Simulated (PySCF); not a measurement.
These 3 structures share the formula C5H9F3Ge. Level of theory: PBE0-D3(BJ)/def2-SVP geometry optimisation, gas phase in PySCF. Energies are electronic, without zero-point or thermal terms, for one conformer each. No frequencies were run at this level. Point groups hold within 0.08 Å.

Task: Order them by energy at this level, lowest first, and give relative energies in kJ/mol.
A. `[F:1][C:2]([F:3])([F:4])[C@@H:5]1[CH2:6][CH2:7][GeH2:8][CH2:9]1` with C2–C5–C6–C7 -178°, C5–C6–C7–Ge8 37°, C6–C7–Ge8–C9 -13°, C7–Ge8–C9–C5 -13°
B. `[CH2:1]=[C:2]([CH2:3][GeH3:4])[CH2:5][C:6]([F:7])([F:8])[F:9]` with C1–C2–C3–Ge4 99°, C1–C2–C5–C6 98°
C. `[CH3:1][C:2]1([C:3]([F:4])([F:5])[F:6])[CH2:7][GeH2:8][CH2:9]1` with C1–C2–C7–Ge8 137°, C2–C7–Ge8–C9 -11°, C7–Ge8–C9–C2 11°, C1–C2–C9–Ge8 -137°

Result: A (0.0), C (68.7), B (100.9).

As drawn, the highest has a C=C bond outside aromatic rings, which the lowest lacks.

| SMILES | E (Eh) | E rel (kJ/mol) | dipole (D) | point group | A, B, C (MHz) |
| --- | --- | --- | --- | --- | --- |
| FC(F)(F)[C@@H]1C[CH2][GeH2][CH2]1 | -2571.11472 | 0.0 | 2.01 | C1 | 2581, 591.3, 537.3 |
| CC1(C(F)(F)F)[CH2][GeH2][CH2]1 | -2571.08857 | 68.7 | 2.03 | Cs | 2078, 790.4, 728.6 |
| C=C([CH2][GeH3])CC(F)(F)F | -2571.07631 | 100.9 | 1.65 | C1 | 2184, 484.8, 442.9 |

Task: How do the relative energies change in single points at PBE/pcSseg-1 (no added dispersion term) on the same geometries?

Result: 
```tsv
SMILES	PBE0-D3(BJ)/def2-SVP (kJ/mol)	PBE/pcSseg-1 (kJ/mol)	shift
FC(F)(F)[C@@H]1C[CH2][GeH2][CH2]1	0.0	0.0	0.0
CC1(C(F)(F)F)[CH2][GeH2][CH2]1	68.7	64.7	-4.0
C=C([CH2][GeH3])CC(F)(F)F	100.9	80.0	-20.9
```

Each column counts from its own lowest isomer. The order is unchanged; the largest shift is 20.9 kJ/mol.

Wall time of the runs with 18 atoms in the input: PBE/pcSseg-1 NMR shielding (3 runs), 60 to 63 s each; PBE0-D3(BJ)/def2-SVP geometry optimisation (3 runs), 2.9 to 4 min each. They ran on one thread of Arm Neoverse V1. Each time covers all that its run computed. The hosts were shared, so the times are rough.
